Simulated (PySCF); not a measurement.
A species of formula C9H11P has this rotational fingerprint, computed with PBE0/pcSseg-1 in PySCF (dipole) on a GFN2-xTB geometry, gas phase:

| Property | Result |
| --- | --- |
| Rotational constants | A = 2153, B = 667.7, C = 597.3 MHz |
| Dipole components | \|μa\| = 0.86 D, \|μb\| = 0.20 D, \|μc\| = 1.03 D |
| Inertial defect | -145.49 u·Å² |
| κ | -0.91 |

Problem. Which candidate fits, each taken in the one conformer that was computed?
A. `[CH2:1]=[CH:2][c:3]1[cH:4][pH:5][c:6]([CH3:7])[c:8]1[CH:9]=[CH2:10]` with C1–C2–C3–C4 -32°, C6–C8–C9–C10 142°
B. `[CH3:1]/[CH:2]=[P:3]/[c:4]1[cH:5][cH:6][c:7]([CH3:8])[cH:9][cH:10]1` with C2–P3–C4–C5 46°
C. `[CH3:1][c:2]1[cH:3][cH:4][cH:5][c:6]([CH:7]2[CH2:8][CH2:9]2)[p:10]1` with C5–C6–C7–C8 -145°
D. `[CH3:1][c:2]1[cH:3][c:4]([CH:5]2[CH2:6][CH2:7]2)[cH:8][cH:9][p:10]1` with C3–C4–C5–C6 -144°
E. `[CH2:1]=[CH:2][PH:3][c:4]1[cH:5][cH:6][cH:7][c:8]([CH3:9])[cH:10]1` with C1–C2–P3–C4 120°, C2–P3–C4–C5 -99°

Solution. E. It is C=CPc1cccc(C)c1, a near-prolate asymmetric top, point group C1. The candidates at the same level (rigid rotor, commonest isotopes):

```
             SMILES  A (MHz)  B (MHz)  C (MHz)  μa (D)  μb (D)  μc (D)  Δ (u·Å²)  point group                        rotor
   Cc1cccc(C2CC2)p1     2281    846.5    651.2    0.25    1.15    0.00    -42.52           Cs               asymmetric top
  C/C=P/c1ccc(C)cc1     3568    543.0    491.4    0.82    1.28    0.67    -44.03           C1  near-prolate asymmetric top
   Cc1cc(C2CC2)ccp1     2465    718.8    583.9    2.09    1.16    0.00    -42.69           Cs               asymmetric top
    C=CPc1cccc(C)c1     2153    667.7    597.3    0.86    0.20    1.03   -145.49           C1  near-prolate asymmetric top
C=Cc1c[pH]c(C)c1C=C     1523     1056    640.8    0.09    0.80    0.58    -21.62           C1               asymmetric top
```

`C/C=P/c1ccc(C)cc1` has A 66 % too high; `Cc1cc(C2CC2)ccp1` has A 14 % too high; `C=Cc1c[pH]c(C)c1C=C` has B 58 % too high; `Cc1cccc(C2CC2)p1` has B 27 % too high. No structure here is proved a minimum.

Run times: 5 timed runs behind this (PBE0/pcSseg-1 NMR shielding; inputs of 21 atoms) took 48 s to 2.9 min of wall time each (median 1.9 min), on one thread of Arm Neoverse N1 or Intel Xeon 6975P-C (where recorded). Some hosts were shared with other jobs, which can slow a run.
